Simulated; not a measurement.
Reaction (formal exchange of groups at the Al–C bond): `[AlH2][CH]1O[SiH2]1` + `CCC(O)Cl` → `CC[CH](O)[AlH2]` + `ClC1O[SiH2]1`

Computed with an electronic-structure code on PBE0-D4/def2-TZVP structures; ΔE is electronic, products minus reactants. CCSD(T)/CBS is the MP2 limit (def2-TZVPP, def2-QZVPP) plus CCSD(T) − MP2 in def2-TZVPP, frozen cores. DFT in def2-TZVPP. B3LYP here is the variant with VWN-RPA as its local correlation; programs differ in this. One conformer a species, not always the lowest.

Question: Is it downhill or uphill in electronic energy at CCSD(T)/CBS, and by how much? (Estimate.)

Answer: the program gave: Uphill: ΔE = +0.66 eV.

Question: What do these levels give: B3LYP-D4, ωB97M-V, B2PLYP, PBE, SCS-MP2/def2-TZVPP, CCSD/def2-TZVPP? (Estimate.)

Answer: the program gave: B3LYP-D4 0.62, ωB97M-V 0.63, B2PLYP 0.64, PBE 0.61, SCS-MP2/def2-TZVPP 0.65, CCSD/def2-TZVPP 0.64 eV.

Largest T1 diagnostic among the species: 0.014.

Wall-clock times of runs on species here: CCSD(T)/def2-TZVPP single point (4 runs), 37 s to 4.8 min each. They ran on 2 to 4 threads of AMD EPYC 7B13 or Arm Neoverse V1. Shared hosts; development build.
